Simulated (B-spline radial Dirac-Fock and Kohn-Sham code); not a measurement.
# Ionisation of each subshell: Pa²⁷⁺

System: the Pa²⁷⁺ ion, 1s2 2s2 2p6 3s2 3p6 3d10 4s2 4p6 4d10 4f14 5s2 5p2; nuclear rms radius 5.6995 fm (A = 231).

Level of theory: multi-electron Dirac-Fock with separately optimised hole states, Breit and Lamb-shift corrections added in first order; a B-spline atomic structure program. The model has no electron correlation. Energies are counted from the vacuum level.

All terms are in eV, carry their sign (relaxation lowers the binding energy) and add up to the binding energy; ⟨r⟩ is the mean radius of the orbital in the initial state.

| subshell | −ε (Koopmans) | relaxation | Gaunt | retardation | self-energy | vacuum polarisation | binding energy | ⟨r⟩ (bohr) |
| --- | --- | --- | --- | --- | --- | --- | --- | --- |
| K (1s) | 114146.6 | -88.65 | -510.97 | 49.16 | -326.54 | 80.28 | 113349.9 | 0.014 |
| L1 (2s) | 22004.2 | -47.93 | -61.93 | 4.80 | -52.99 | 12.52 | 21858.7 | 0.057 |
| L2 (2p1/2) | 21210.7 | -53.52 | -104.45 | 10.08 | -4.35 | 1.39 | 21059.9 | 0.047 |
| L3 (2p3/2) | 17578.8 | -47.83 | -66.71 | 15.75 | -4.84 | -0.38 | 17474.8 | 0.057 |
| M1 (3s) | 6139.8 | -22.28 | -12.52 | 1.00 | -12.49 | 2.93 | 6096.4 | 0.149 |
| M2 (3p1/2) | 5780.4 | -23.77 | -21.01 | 1.71 | -1.35 | 0.36 | 5736.4 | 0.140 |
| M3 (3p3/2) | 4935.2 | -20.77 | -13.06 | 3.24 | -1.29 | -0.12 | 4903.2 | 0.158 |
| M4 (3d3/2) | 4369.0 | -24.16 | -9.66 | 0.99 | 0.79 | -0.13 | 4336.8 | 0.137 |
| M5 (3d5/2) | 4197.6 | -23.16 | -6.89 | 1.07 | 0.35 | -0.12 | 4168.9 | 0.142 |
| N1 (4s) | 2101.5 | -5.57 | -3.21 | 0.29 | -3.35 | 0.79 | 2090.5 | 0.324 |
| N2 (4p1/2) | 1938.0 | -5.78 | -5.26 | 0.45 | -0.31 | 0.09 | 1927.2 | 0.322 |
| N3 (4p3/2) | 1713.0 | -4.52 | -3.10 | 0.84 | -0.30 | -0.04 | 1705.9 | 0.356 |
| N4 (4d3/2) | 1452.1 | -4.82 | -1.93 | 0.20 | 0.23 | -0.04 | 1445.7 | 0.352 |
| N5 (4d5/2) | 1409.9 | -4.44 | -1.26 | 0.23 | 0.12 | -0.04 | 1404.5 | 0.362 |
| N6 (4f5/2) | 1068.4 | -5.17 | -0.34 | -0.01 | 0.20 | -0.03 | 1063.1 | 0.347 |
| N7 (4f7/2) | 1057.5 | -4.96 | -0.03 | 0.00 | 0.16 | -0.03 | 1052.6 | 0.352 |
| O1 (5s) | 933.4 | -0.57 | -1.00 | 0.10 | -1.00 | 0.24 | 931.1 | 0.637 |
| O2,3 (5p) | 825.4 | -0.45 | -1.15 | 0.22 | -0.08 | 0.00 | 823.9 | 0.704 |

For the deepest level, K (1s), the Breit terms make up -0.407 % of the binding energy, QED -0.217 % and orbital relaxation -0.078 %.

Spin-orbit splittings: 2p 3585.1 eV, 3p 833.2 eV, 3d 168.0 eV, 4p 221.2 eV, 4d 41.29 eV, 4f 10.45 eV.

Going to the tabulated ground configuration of the next ion removes an electron from O2,3 (5p), computed at 823.9 eV. NIST lists 880 ± 40 eV as the ionisation energy of this species (theoretical), +56.10 eV from the computed value. Where a p, d or f shell is open in either ion the computed value averages over both j values and all terms, while the table refers to the lowest levels; that difference holds spin-orbit splitting (largest in heavy or highly charged ions), term energies where several electrons share open shells, and correlation, and it can reach 10 % or more.
